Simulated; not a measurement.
The argon ion Ar2+, configuration [Ne] 3s2 3p4.

All-electron calculation, Dirac Kohn-Sham, BLYP, spin-unpolarised, spherical densities, finite nucleus; open shells are shared between the two j in proportion to 2j + 1; Fermi nuclear charge, rms radius 3.4274 fm. Program: a radial shooting solver on a logarithmic mesh with Libxc functionals.

Energy parts (hartree):
total: -527.80535
kinetic: 531.07529
electron-nucleus: -1243.26491
Hartree: 214.54849
exchange-correlation: -30.16422

Orbitals (lengths in bohr, moments of r in powers of bohr; <r^-3> diverges for s and p1/2):
| orbital | occ. | eigenvalue (hartree) | <r^2> | <r^-3> | <1/r> |
|---|---|---|---|---|---|
| 1s1/2 | 2 | -115.8524 | 0.009886 | - | 17.70 |
| 2s1/2 | 2 | -12.01226 | 0.2034 | - | 3.560 |
| 2p1/2 | 2 | -9.61265 | 0.1745 | - | 3.479 |
| 2p3/2 | 4 | -9.53016 | 0.1766 | 125.8 | 3.449 |
| 3s1/2 | 2 | -1.85064 | 2.033 | - | 1.048 |
| 3p1/2 | 1.33333 | -1.30168 | 2.516 | - | 0.9311 |
| 3p3/2 | 2.66667 | -1.29339 | 2.539 | 12.72 | 0.9258 |

The highest occupied level is 3p3/2 at -35.195 eV. The electron density at the nucleus is 4344 e/bohr^3. Summed over all electrons, <r^2> = 15.67 bohr^2, which gives a Langevin (diamagnetic) susceptibility term of -12.4 x 10^-6 cm^3/mol. The density falls to 0.001 e/bohr^3 at r = 3.20 bohr. For comparison, the ionisation energy in NIST's Atomic Spectra Database is 40.74 eV (semi-empirical). In exact Kohn-Sham theory the highest level is minus the ionisation energy, but local and semilocal functionals leave it too shallow, through self-interaction and a potential that decays too fast; potentials with the right tail come closer.

Beside tabulated values, note that spin-unpolarised runs miss the spin-polarisation part of the exchange energy of open shells.

Cost: the run behind this took 0.09 s of wall time on one thread (processor not recorded).
